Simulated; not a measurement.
## The dipole moment down a group: F to Br

All atoms of one element are swapped for its congeners: C2H3F3 `CC(F)(F)F`; C2H3Cl3 (1,1,1-trichloroethane) `CC(Cl)(Cl)Cl`; C2H3Br3 `CC(Br)(Br)Br`. All are singlets with charge 0.

Shapes, held fixed at every level: PBE0-D4/def2-TZVP. Programs: an electronic-structure code. Values in D.

```json
{"level": "PBE-D4/def2-TZVPP", "C2H3F3": "2.14", "C2H3Cl3": "1.73", "C2H3Br3": "1.61"}
{"level": "r2SCAN-D4/def2-TZVPP", "C2H3F3": "2.23", "C2H3Cl3": "1.85", "C2H3Br3": "1.73"}
{"level": "B3LYP-D4/def2-TZVPP", "C2H3F3": "2.29", "C2H3Cl3": "1.77", "C2H3Br3": "1.63"}
{"level": "wB97M-V/def2-TZVPP", "C2H3F3": "2.28", "C2H3Cl3": "1.76", "C2H3Br3": "1.61"}
{"level": "measured", "C2H3F3": "2.32", "C2H3Cl3": "1.78", "C2H3Br3": "–"}
```

At wB97M-V/def2-TZVPP the dipole moment falls at every step, from 2.28 to 1.61 D. Every level shows the same order. Measured values: NIST CCCBDB. Relativity is left out for Br unless named.

Time and hardware: 12 timed runs behind this (inputs of 8 atoms) needed 1.4 to 46 s of wall time each (median 4.7 s), on 2 to 4 threads of AMD EPYC 7R13 or Intel Xeon Platinum 8375C (where recorded). Some hosts were shared, so the times are rough. The program was a development build.
